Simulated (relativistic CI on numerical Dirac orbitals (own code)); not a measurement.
## Calculated levels, At XLIX

Calculated at this level of theory: Dirac-Coulomb-Breit CI, KLI orbitals optimised for each configuration, a model potential for QED, unscaled Slater integrals (own radial code, finite nucleus).

Configurations in the expansion (outside the closed core [Ar] 3d10): 4s²4p⁶4d, 4s²4p⁶4f, 4s²4p⁵4d², 4s²4p⁵4d4f, 4s4p⁶4d², 4s4p⁶4d4f, 4s²4p⁶5s, 4s²4p⁶5p, 4p⁶4d³, 4p⁵4d⁴, 4p⁵4d³4f, 4s4p⁶4f², 4s4p⁵4f³, 4p⁶4f³. Double excitations out of closed p, d and f shells are left out; levels of such configurations are missing from the list, as are those of other unlisted configurations, and high levels can miss mixing partners.

The lowest level is 4s²4p⁶4d ²D3/2, with 100 % of that term; Hund's rules for 4s²4p⁶4d give ²D with J = 3/2, in agreement.

```
No.  Configuration  Term     J   E (Ry)    %  Next component (%)
  1       4s²4p⁶4d    ²D   3/2   0.0000  100                    
  2       4s²4p⁶4d    ²D   5/2   2.9578  100                    
  3     4p⁵4d²(3F)   ⁴D°   3/2  14.2006   40              25 ⁴F°
  4     4p⁵4d²(3F)   ⁴D°   1/2  14.2921   83              15 ²P°
  5     4p⁵4d²(3F)   ⁴F°   5/2  14.5267   34              23 ²D°
  6     4p⁵4d²(3F)   ²G°   7/2  14.6553   34              30 ⁴G°
  7     4p⁵4d²(1S)   ²P°   3/2  15.4030   31              23 ⁴P°
  8     4p⁵4d²(3F)   ⁴D°   5/2  16.8914   48              22 ⁴P°
  9     4p⁵4d²(3F)   ⁴G°   9/2  17.1639   70              18 ²G°
 10     4p⁵4d²(3F)   ⁴F°   7/2  17.2275   40              37 ⁴D°
 11     4p⁵4d²(3F)   ⁴D°   3/2  17.4218   45              35 ²D°
 12     4p⁵4d²(3P)   ⁴P°   5/2  17.4642   38              35 ²F°
 13     4p⁵4d²(1G)   ²H°  11/2  17.5697   68              32 ⁴G°
 14     4p⁵4d²(3F)   ²G°   7/2  17.6402   45              30 ²F°
 15     4p⁵4d²(3P)   ²S°   1/2  17.8390   32              32 ⁴P°
 16     4p⁵4d²(1G)   ²F°   7/2  18.0658   34              28 ⁴D°
 17     4p⁵4d²(3P)   ⁴D°   5/2  18.1089   44              40 ²D°
 18     4p⁵4d²(3P)   ⁴S°   3/2  18.2299   34              30 ²D°
 19     4p⁵4d²(1G)   ²G°   9/2  18.3084   62              20 ²H°
 20     4p⁵4d²(1G)   ²F°   5/2  18.7130   54     33 4s²4p⁶4f ²F°
 21     4p⁵4d²(3F)   ²D°   3/2  19.3629   40              29 ⁴F°
 22     4p⁵4d²(3P)   ²P°   1/2  19.9942   73              20 ⁴D°
 23     4p⁵4d²(3F)   ⁴G°  11/2  20.1177   68              32 ²H°
 24     4p⁵4d²(1D)   ²F°   7/2  20.2253   35     29 4s²4p⁶4f ²F°
 25     4p⁵4d²(1D)   ²D°   5/2  20.3735   53              19 ⁴P°
 26     4p⁵4d²(3F)   ⁴F°   9/2  20.5700   47              44 ²G°
 27     4p⁵4d²(1D)   ²P°   1/2  20.9449   57              29 ²S°
 28     4p⁵4d²(1D)   ²F°   7/2  21.2137   39              28 ⁴D°
 29       4s²4p⁶4f   ²F°   5/2  21.7263   61    25 4s²4p⁵4d² ²F°
 30     4p⁵4d²(1S)   ²P°   3/2  21.8321   58              23 ²D°
 31       4s²4p⁶4f   ²F°   7/2  22.5842   44    21 4s²4p⁵4d² ²G°
 32     4p⁵4d²(3P)   ²P°   3/2  22.6977   50              16 ²D°
 33     4p⁵4d²(3F)   ²D°   5/2  22.8600   48              17 ⁴D°
 34     4p⁵4d²(3F)   ⁴G°   5/2  28.9371   46              42 ²F°
 35     4p⁵4d²(1S)   ²P°   1/2  30.5948   55              32 ⁴D°
 36     4p⁵4d²(3F)   ²D°   3/2  31.1149   61              25 ⁴F°
 37     4p⁵4d²(3F)   ⁴G°   7/2  31.4677   48              23 ²G°
 38      4s²4p⁵4d²   ²D°   5/2  31.5549   27              20 ⁴F°
 39     4p⁵4d²(3P)   ⁴D°   3/2  31.7397   41              27 ²D°
 40     4p⁵4d²(3P)   ⁴P°   1/2  31.7903   46              28 ⁴D°
 41     4p⁵4d²(1G)   ²H°   9/2  31.9974   51              34 ²G°
 42     4p⁵4d²(3F)   ²D°   5/2  33.4952   45              21 ⁴D°
 43     4p⁵4d²(1G)   ²F°   7/2  33.5856   56              20 ⁴D°
 44     4p⁵4d²(3P)   ²P°   3/2  33.7603   49              17 ⁴D°
 45     4s²4p⁵4d4f    ⁴G   5/2  33.7849   86               10 ²F
 46     4s²4p⁵4d4f    ⁴F   3/2  34.3947   51               22 ²D
 47     4s²4p⁵4d4f    ⁴G   7/2  34.4088   49               26 ⁴H
 48     4s²4p⁵4d4f    ²I  11/2  34.4935   44               34 ⁴I
 49     4p⁵4d²(1G)   ²F°   7/2  34.5385   33              30 ⁴D°
 50     4s²4p⁵4d4f    ⁴F   5/2  34.6690   31               27 ²D
 51     4s²4p⁵4d4f    ⁴D   1/2  34.6857   67               28 ²P
 52     4s²4p⁵4d4f    ⁴H   9/2  34.8133   32               26 ²H
 53     4p⁵4d²(3F)   ²G°   9/2  34.8515   42              20 ⁴G°
 54     4p⁵4d²(1D)   ²P°   3/2  34.8735   31              26 ²D°
 55     4s²4p⁵4d4f    ⁴F   3/2  34.9522   47               33 ⁴D
 56     4s²4p⁵4d4f    ²F   7/2  35.0245   28               27 ⁴G
 57     4s²4p⁵4d4f    ⁴F   5/2  35.0744   42               17 ⁴G
 58     4p⁵4d²(1D)   ²F°   5/2  35.0770   38              33 ²D°
 59     4s²4p⁵4d4f    ⁴P   1/2  35.3408   53               21 ²S
 60     4s²4p⁵4d4f    ⁴D   7/2  35.3560   23               21 ⁴F
 61     4s²4p⁵4d4f    ⁴G   9/2  35.5175   40               20 ⁴H
 62     4s²4p⁵4d4f    ²H  11/2  35.6047   39               32 ⁴G
 63     4s²4p⁵4d4f    ⁴I  13/2  35.7204   61               30 ²I
 64     4s²4p⁵4d4f    ²G   7/2  35.7262   38               24 ⁴G
 65     4s²4p⁵4d4f    ²H   9/2  35.7653   29               26 ²G
 66     4p⁵4d²(1S)   ²P°   1/2  35.8646   77              16 ⁴D°
 67     4s²4p⁵4d4f    ²F   5/2  35.8735   35               23 ⁴D
 68     4s²4p⁵4d4f    ⁴D   7/2  35.8771   35               21 ²F
 69     4s²4p⁵4d4f    ²H   9/2  35.9636   38               25 ²G
 70     4s²4p⁵4d4f    ⁴D   3/2  36.0641   28               23 ²P
```

Energies count from the lowest computed level; ° marks odd parity. Percentages are summed over parent terms; the parents shown are those of the largest component, closed shells are left out there.

The mean weight of the leading LS term, summed over parents, in these 70 levels is 48 %, and that of the leading jj configuration (from the same eigenvectors) 91 %, so jj coupling describes them better and the LS labels are nominal.

At this charge energies of transitions that change n are usually good to better than 1 %, and those within a shell (Δn = 0) to a few per cent.

LS names give the leading component of a level, which can be under half, so a name can repeat, a term be missing and a line seem to break the LS rules.

Time and hardware: the run behind this took 2.6 s (wall time) on one thread of Arm Neoverse N1. The host was shared, so the time is rough.
